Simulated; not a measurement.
A set of 12 reactions (group exchange), with CCSD(T)/CBS values in kJ/mol:

| reaction | ΔE |
| --- | --- |
| `[NH2][Hf]([OH])([OH])[F]` + `C#C` → `C#[C][Hf]([OH])([OH])[F]` + NH₃ | 22.4 |
| `C#C[Si](C)(C)Cl` + SiH₄ → `C[Si](C)([SiH3])Cl` + `C#C` | 47.2 |
| `B[SiH2][CH2][InH2]` + `C[SiH2]Cl` → `B[SiH2][SiH](C)Cl` + `[CH3][InH2]` | 15.2 |
| `NB(O)[SeH]` + `CBCl` → `CB(Cl)[SeH]` + `NBO` | -34.5 |
| `CCBBO` + CH₄ → `CBBO` + `CC` | 0.8 |
| `C[N](C)[InH2]` + `COC(=N)O` → `N=C(O)[O][InH2]` + `CN(C)C` | -62.1 |
| `B[Se][SiH2]F` + CH₄ → `B[Se][SiH2]C` + H–F | 130.9 |
| `O[SiH2]PS` + `[CH3][SnH3]` → `[CH3][SnH2][SiH2]O` + `PS` | 6.6 |
| `O[SiH]([SiH3])[SeH]` + CH₄ → `C[SiH]([SiH3])[SeH]` + H₂O | 91.4 |
| `O[SiH2]C[TeH]` + SiH₄ → `[SiH3][SiH2]C[TeH]` + H₂O | 92.9 |
| `O[SiH]([SiH3])[SeH]` + `N=C(N)F` → `N=C(N)[SeH]` + `O[SiH](F)[SiH3]` | -80.8 |
| `[OH][Sc]([OH])[O][SiH3]` + CH₄ → `[CH3][Sc]([OH])[OH]` + `O[SiH3]` | 224.8 |

Computed with an electronic-structure code on PBE0-D4/def2-TZVP structures; ΔE is electronic, products minus reactants. CCSD(T)/CBS is the MP2 limit (def2-TZVPP, def2-QZVPP) plus CCSD(T) − MP2 in def2-TZVPP, frozen cores. This one scheme is used for every species. DFT in def2-TZVPP. B3LYP here is the variant with VWN-RPA as its local correlation; programs differ in this. def2 core potentials past Kr. For Hf, In, Sc, Se, Sn, Te outer-core shells are correlated without core-valence functions, which leaves a few kJ/mol of doubt a bond. Scalar relativity is left out up to krypton. One conformer a species, not always the lowest. Close contacts that the SMILES don't draw, and that count in the energies: Cl···B 2.25 Å in `B[SiH2][SiH](C)Cl`.

**Question.** Give the mean, mean absolute and largest difference (level minus CCSD(T)/CBS, kJ/mol) for: PBE-D4, r2SCAN-D4, B3LYP-D4, ωB97M-V, B2PLYP, PBE0, B3LYP, HF/def2-TZVPP, CCSD/def2-TZVPP, HF/def2-QZVPP, MP2/def2-QZVPP, SCS-MP2/def2-QZVPP, MP2/CBS(def2), CCSD/CBS(def2). (Estimate.)

**Answer.** The program gave:
```json
{"level": "PBE-D4", "mean": "-4.9", "mean absolute": "9.3", "largest": "-36.2"}
{"level": "r2SCAN-D4", "mean": "1.4", "mean absolute": "4.7", "largest": "-16.5"}
{"level": "B3LYP-D4", "mean": "1.9", "mean absolute": "4.0", "largest": "-11.5"}
{"level": "ωB97M-V", "mean": "2.1", "mean absolute": "4.4", "largest": "11.7"}
{"level": "B2PLYP", "mean": "3.4", "mean absolute": "4.8", "largest": "12.8"}
{"level": "PBE0", "mean": "-2.4", "mean absolute": "6.0", "largest": "-23.3"}
{"level": "B3LYP", "mean": "3.3", "mean absolute": "5.7", "largest": "15.3"}
{"level": "HF/def2-TZVPP", "mean": "11.1", "mean absolute": "14.8", "largest": "34.8"}
{"level": "CCSD/def2-TZVPP", "mean": "2.0", "mean absolute": "2.6", "largest": "6.8"}
{"level": "HF/def2-QZVPP", "mean": "11.3", "mean absolute": "15.1", "largest": "36.2"}
{"level": "MP2/def2-QZVPP", "mean": "1.1", "mean absolute": "3.0", "largest": "9.3"}
{"level": "SCS-MP2/def2-QZVPP", "mean": "3.1", "mean absolute": "4.9", "largest": "12.1"}
{"level": "MP2/CBS(def2)", "mean": "0.7", "mean absolute": "2.4", "largest": "7.9"}
{"level": "CCSD/CBS(def2)", "mean": "1.3", "mean absolute": "2.2", "largest": "7.1"}
```

The largest T1 diagnostic in the set is 0.017, for `C[N](C)[InH2]` (customary mark 0.02).

CCSD(T)/CBS is a level of theory with its own doubt, and the functionals carry their triple-zeta basis error, so these figures describe this set and don't rank the functionals.

Wall-clock times of runs on species here (2 to 14 atoms): PBE-D4/def2-TZVPP single point (41 runs), 0.2 to 4 s each on 2 to 4 threads, plus one NVIDIA H100 GPU for 2 of the runs; B3LYP-D4/def2-TZVPP single point (41 runs), 0.25 to 8.5 s each on 2 to 4 threads, plus one NVIDIA H100 GPU for 2 of the runs; B97M-V/def2-TZVPP single point (28 runs), 0.45 to 21 s each on 2 to 4 threads; CCSD(T)/def2-QZVPP single point (9 runs), 0.75 s to 4.8 min each on 2 threads, plus one NVIDIA H100 GPU for one of the runs; PBE0-D4/def2-TZVP relaxation (41 runs), 0.76 s to 7.6 min each on 2 to 4 threads, plus one NVIDIA H100 GPU for 4 of the runs; PBE0-D4/def2-TZVP vibrational analysis (28 runs), 0.8 s to 5 min each on 2 to 4 threads, plus one NVIDIA H100 GPU for one of the runs. They ran on various AMD EPYC, Arm Neoverse and Intel Xeon processors (where recorded). Some hosts and some GPUs were shared, so the times are rough. The program was a development build.
